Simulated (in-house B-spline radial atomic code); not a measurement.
## RPA and G0W0 on r2SCAN: Mt V (Mt4+)

Configuration [Rn] 5f14 6d5, highest spin, mean-field start r2SCAN. Computed with an all-electron radial atomic-structure program (B-spline basis): all electrons, scalar-relativistic (spin-free one-electron X2C), finite nucleus, each spin shell either full or empty, empty states to l = 9 with an (l + 1/2)⁻⁴ tail; G0W0 by contour deformation at full frequency.

Without the two-electron picture change, the correlation of inner shells comes somewhat too large for so heavy an element.

Command:
```bash
python run_gw.py task.json out
```
Settings (radii: box in bohr, nucleus in fm):
```
Z                        109
electrons                105
configuration            [Rn] 5f14 6d5
hamiltonian              x2c
method                   r2scan
lmax                     9
rms_radius               6.01962
spin_polarised           True
box_radius               11.96
intervals                66
```

Cost of the run: 12 s on 1 thread of Arm Neoverse V2, on a shared host.

Energies (hartree):

```csv
term,value
mean-field total,-43680.19378
Hartree-Fock functional on these orbitals,-43667.72878
direct second order,-11.495
second-order exchange,2.7783
SOSEX correction,2.6385
```

Problem. What is the RPA correlation energy, and what remains with SOSEX?

Solution. RPA gives -10.184 hartree (-2.64 eV per electron); RPA + SOSEX gives -7.5458, and the second-order doubles -8.7169 hartree (no singles). RPA lacks exchange-type terms and so overcorrelates at short range.

Quasi-particle levels (eV):

```
  level  occupied  mean field  Σx - vxc     Σc  QP weight     G0W0
  6d up       yes      -48.02     -5.72      ?          ?        ?
5f down       yes      -93.87    -13.10   3.27      0.903  -103.69
6p down       yes      -94.15     -7.92  -0.09      0.900  -102.16
  7s up        no      -45.01      6.21  -1.92      0.951   -40.71
```

G0W0 = mean field + (Σx - vxc) + Σc, with Σc (partial-wave tail included) taken at the quasi-particle energy. Only the outer levels were computed. Levels of low weight are left out.

Problem. Where does G0W0 put 6d up?

Solution. At -54.59 eV, with Σc = -0.85 eV and a quasi-particle weight of 0.872. The tabulated removal energy is 50 ± 1.9 eV (NIST, tabulated theory); the calculation leaves out spin-orbit coupling, Breit and QED terms, and what these don't explain is the method's own error.
